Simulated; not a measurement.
Consider the ligand exchange at the In–N bond: `[NH2][InH][Br]` + CH₃OH → `C[O][InH][Br]` + NH₃.

Calculated with an electronic-structure code (gas phase, PBE0-D4/def2-TZVP geometries, no zero-point term in ΔE). CCSD(T)/CBS adds triple-zeta CCSD(T) − MP2 to the extrapolated MP2 energy (def2 sets, frozen cores). This one scheme is used for every species. Functionals use def2-TZVPP. B3LYP here is the variant with VWN-RPA as its local correlation; programs differ in this. HSE06 is defined as in plane-wave codes. def2 core potentials past Kr. For Br, In outer-core shells are correlated without core-valence functions, which leaves a few kJ/mol of doubt a bond. Scalar relativity is left out up to krypton. One conformer a species, not always the lowest.

`[NH2][InH][Br]`:

Cartesian coordinates in Å:
```
N 0.264 -1.105 -0.275
In -0.492 0.703 0.107
Br 1.319 2.395 0.103
H 1.257 -1.246 -0.176
H -0.245 -1.946 -0.054
H -2.102 1.199 0.295
```

CH₃OH:

Cartesian coordinates in Å:
```
C -0.206 0.018 -0.290
O 0.306 0.408 0.964
H -0.978 0.740 -0.559
H -0.667 -0.977 -0.261
H 0.559 0.028 -1.076
H 0.987 -0.216 1.222
```

`C[O][InH][Br]`:

Cartesian coordinates in Å:
```
C 0.746 1.021 0.387
O -0.261 0.177 0.885
In -1.102 -1.277 -0.131
Br -0.154 -1.431 -2.408
H 1.037 0.794 -0.646
H 0.405 2.063 0.418
H 1.641 0.939 1.014
H -2.314 -2.286 0.480
```

NH₃:

Z-matrix (Å, degrees):
```
N
H 1 1.013
H 1 1.013 2 107.1
H 1 1.013 2 107.1 3 -114.5
```

```
             level  ΔE (kJ/mol)  difference from CCSD(T)/CBS
       LDA (SPW92)        -15.2                          2.4
            PBE-D4        -19.8                         -2.2
         revPBE-D4        -20.8                         -3.2
            B97M-V        -24.9                         -7.3
           PBE0-D4        -14.5                          3.1
          B3LYP-D4        -19.5                         -1.9
        r2SCANh-D4        -18.0                         -0.4
        r2SCAN0-D4        -15.1                          2.5
          HSE06-D4        -14.5                          3.1
          BHLYP-D4        -16.1                          1.5
      CAM-B3LYP-D4        -16.5                          1.1
           ωB97X-V        -16.0                          1.6
           ωB97M-V        -14.9                          2.7
            B2PLYP        -17.3                          0.3
          PBE-QIDH        -13.0                          4.6
               PBE        -17.7                         -0.1
              BLYP        -20.3                         -2.7
            r2SCAN        -19.6                         -2.0
              PBE0        -12.6                          5.0
             B3LYP        -16.1                          1.5
           r2SCANh        -17.3                          0.3
           r2SCAN0        -14.3                          3.3
             HSE06        -12.6                          5.0
             BHLYP        -12.9                          4.7
         CAM-B3LYP        -14.4                          3.2
RPA@PBE/def2-TZVPP        -17.1                          0.5
       HF/def2-SVP        -14.2                          3.4
      MP2/def2-SVP        -21.3                         -3.7
     CCSD/def2-SVP        -19.4                         -1.8
  CCSD(T)/def2-SVP        -20.9                         -3.3
    MP2/def2-TZVPP        -15.4                          2.2
SCS-MP2/def2-TZVPP        -15.5                          2.1
   CCSD/def2-TZVPP        -13.9                          3.7
CCSD(T)/def2-TZVPP        -16.2                          1.4
     HF/def2-QZVPP        -11.0                          6.6
    MP2/def2-QZVPP        -16.5                          1.1
SCS-MP2/def2-QZVPP        -16.4                          1.2
      HF/CBS(def2)        -11.1                          6.5
     MP2/CBS(def2)        -16.9                          0.7
    CCSD/CBS(def2)        -15.4                          2.2
       CCSD(T)/CBS        -17.6                            0
```

Largest T1 diagnostic among the species: 0.014.

At CCSD(T), def2-SVP lies −3.2 kJ/mol from the extrapolated value and def2-TZVPP +1.4 kJ/mol. From PBE to PBE0 (25 % exact exchange), in def2-TZVPP and without D4, ΔE moves by +5.2 kJ/mol. In def2-TZVPP, CCSD(T) changes the Hartree–Fock value by −5.9 kJ/mol (the triples alone add −2.3 kJ/mol) and MP2 changes it by −5.2 kJ/mol.

CCSD(T)/CBS has its own doubt, a few kJ/mol and more with outer-core shells, so smaller differences from it don't rank the levels.

Wall times of runs on species here (4 to 8 atoms): revPBE-D4/def2-TZVPP single point (4 runs), 0.56 to 1.2 s each on 2 to 4 threads; BHLYP-D4/def2-TZVPP single point (4 runs), 0.97 to 2.1 s each on 2 to 4 threads; HSE06-D4/def2-TZVPP single point, 2.2 s on 2 threads; wB97X-V/def2-TZVPP single point (4 runs), 1.9 to 5.5 s each on 2 to 4 threads; PBE0-D4/def2-TZVP relaxation (4 runs), 2.4 to 20 s each on 2 to 4 threads; CCSD(T)/def2-QZVPP single point (2 runs), 10 to 87 s each on 2 threads. The processor was AMD EPYC 7R13 (where recorded). Some hosts were shared, and the program was a development build.
